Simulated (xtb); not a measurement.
BI2, charge +1, singlet, at a GFN2-xTB geometry (a state made from the parent by changing its charge); xtb 6.7.1 with GFN0-xTB.

xtb was given this input:
```
$ xtb mol.xyz --gfn 0 --chrg 1 --json

# file mol.xyz
3

I     -0.00000000    -0.00000000    -1.97677716
B      0.00000000     0.00000000     0.00000000
I      0.00000000     0.00000000     1.97677716
```

The log (banner, timings and long lists left out):

```
   ID    Z sym.   atoms
    1   53 I      1, 3
    2    5 B      2

           -------------------------------------------------
          |                Calculation Setup                |
           -------------------------------------------------

           -------------------------------------------------
          |                 G F N 0 - x T B                 |
           -------------------------------------------------

          ...................................................
          :                      SETUP                      :
          :.................................................:
          :  # basis functions                  24          :
          :  # atomic orbitals                  22          :
          :  # shells                            8          :
          :  # electrons                        16          :
          :  electronic temp.          300.0000000     K    :
          :  accuracy                    1.0000000          :
          :  -> integral cutoff          0.2500000E+02      :
          :  -> integral neglect         0.1000000E-07      :
          ...................................................

         :::::::::::::::::::::::::::::::::::::::::::::::::::::
         ::                     SUMMARY                     ::
         :::::::::::::::::::::::::::::::::::::::::::::::::::::
         :: total energy              -6.582395637028 Eh    ::
         :: gradient norm              0.043543096693 Eh/a0 ::
         :: HOMO-LUMO gap              4.056734849873 eV    ::
         ::.................................................::
         :: H0 energy                 -8.186403636353 Eh    ::
         :: repulsion energy           0.074973560737 Eh    ::
         :: electrostat energy         1.529709657310 Eh    ::
         :: -> Gsolv                   0.000000000000 Eh    ::
         ::    -> Gsasa                0.000000000000 Eh    ::
         ::    -> Gshift               0.000000000000 Eh    ::
         :: dispersion energy         -0.000675218722 Eh    ::
         :: short-range corr.          0.000000000000 Eh    ::
         :: add. restraining           0.000000000000 Eh    ::
         :: total charge               1.000000000000 e     ::
         :::::::::::::::::::::::::::::::::::::::::::::::::::::

           -------------------------------------------------
          |                Property Printout                |
           -------------------------------------------------

    * Orbital Energies and Occupations

         #    Occupation            Energy/Eh            Energy/eV
      -------------------------------------------------------------
         1        2.0000           -0.6621134             -18.0170
         2        2.0000           -0.6598402             -17.9552
         3        2.0000           -0.5385842             -14.6556
         4        2.0000           -0.4726388             -12.8612
         5        2.0000           -0.4515716             -12.2879
         6        2.0000           -0.4515716             -12.2879
         7        2.0000           -0.4284410             -11.6585
         8        2.0000           -0.4284410             -11.6585 (HOMO)
         9                         -0.2793587              -7.6017 (LUMO)
        10                         -0.2793587              -7.6017
        11                         -0.2463483              -6.7035
        12                         -0.1508457              -4.1047
        13                         -0.0529613              -1.4411
        14                         -0.0529613              -1.4411
        15                         -0.0476449              -1.2965
        16                         -0.0476449              -1.2965
        17                         -0.0306460              -0.8339
        18                         -0.0306460              -0.8339
        19                          0.1489837               4.0541
       ...                                ...                  ...
        22                          1.0604109              28.8553
      -------------------------------------------------------------
                  HL-Gap            0.1490823 Eh            4.0567 eV
             Fermi-level            0.0000000 Eh            0.0000 eV

     #   Z          covCN         q      C6AA      α(0)
     1  53 I        0.985     0.183   357.389    32.655
     2   5 B        1.783     0.634    35.204    11.758
     3  53 I        0.985     0.183   357.389    32.655

 Mol. C6AA /au·bohr⁶  :       1911.695692
 Mol. C8AA /au·bohr⁸  :     159744.943075
 Mol. α(0) /au        :         77.067764

Wiberg/Mayer (AO) data.
largest (>0.10) Wiberg bond orders for each atom

 ---------------------------------------------------------------------------
     #   Z sym  total        # sym  WBO       # sym  WBO       # sym  WBO
 ---------------------------------------------------------------------------
     1  53 I    1.675 --     2 B    1.465     3 I    0.210
     2   5 B    2.930 --     3 I    1.465     1 I    1.465
     3  53 I    1.675 --     2 B    1.465     1 I    0.210
 ---------------------------------------------------------------------------

Topologies differ in total number of bonds
Writing topology from bond orders to xtbtopo.mol

 dipole moment from electron density (au)
     X       Y       Z
   0.0000   0.0000  -0.0000  total (Debye):    0.000

           -------------------------------------------------
          | TOTAL ENERGY               -6.582395637028 Eh   |
          | GRADIENT NORM               0.043543096693 Eh/α |
          | HOMO-LUMO GAP               4.056734849873 eV   |
           -------------------------------------------------

normal termination of xtb
```
